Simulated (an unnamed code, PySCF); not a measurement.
Dimer: CH2O (SMILES C=O) (first 4 atoms) with CH6Si (SMILES C[SiH3]); geometry from B3LYP-D3(BJ)/def2-TZVP.
(charge 0, multiplicity 1):
```xyz
12

C      0.17192     0.23390    -0.28016
O     -0.81602    -0.03472     0.34573
H      1.15053     0.38757     0.21129
H      0.15313     0.34126    -1.38119
C     -1.41403    -0.52141     3.72085
Si     0.37570    -0.05372     3.43322
H     -1.48766    -1.50303     4.19279
H     -1.94880    -0.55160     2.77167
H     -1.90456     0.20344     4.37330
H      1.11370    -0.00860     4.72219
H      0.49657     1.28411     2.80367
H      1.06378    -1.03762     2.56147
```

Monomers are frozen at their geometry in the pair; levels with a basis set take the counterpoise correction. Rows marked so take none.

Correlated levels freeze the cores. CBS: X⁻³ extrapolation of the correlation energy, Hartree–Fock from the larger set. Rows in 6-311+G**, 6-31G* carry no dispersion term and start afresh at each structure (6-31G* with six Cartesian d functions). MP2/6-31G* freezes PySCF's default core.

Programs: the unnamed code with Gaussian orbitals; PySCF for 6-311+G** rows, 6-31G* rows, the dispersion terms. Each number belongs to the level named beside it.

| level | interaction energy (kJ/mol) |
|---|---|
| B3LYP/6-31G* (no counterpoise) | -8.3 |
| B3LYP/6-311+G** (no counterpoise) | -2.5 |
| B3LYP-D4/def2-TZVPPD | -10.2 |
| BHLYP/def2-TZVPPD | -5.0 |
| M06-2X/6-31G* (no counterpoise) | -17.0 |
| MP2/6-31G* | -3.5 |
| MP2/6-31G* (no counterpoise) | (withheld) |
| MP2/CBS(aug-cc-pV(D+d)Z, aug-cc-pV(T+d)Z) | -10.9 |
| MP2/CBS(aug-cc-pV(D+d)Z, aug-cc-pV(T+d)Z) + ΔCCSD(T)/aug-cc-pV(D+d)Z | -10.9 |

Q: Fill in the missing entries.

A: 
- MP2/6-31G* (no counterpoise), interaction energy (kJ/mol): -12.8
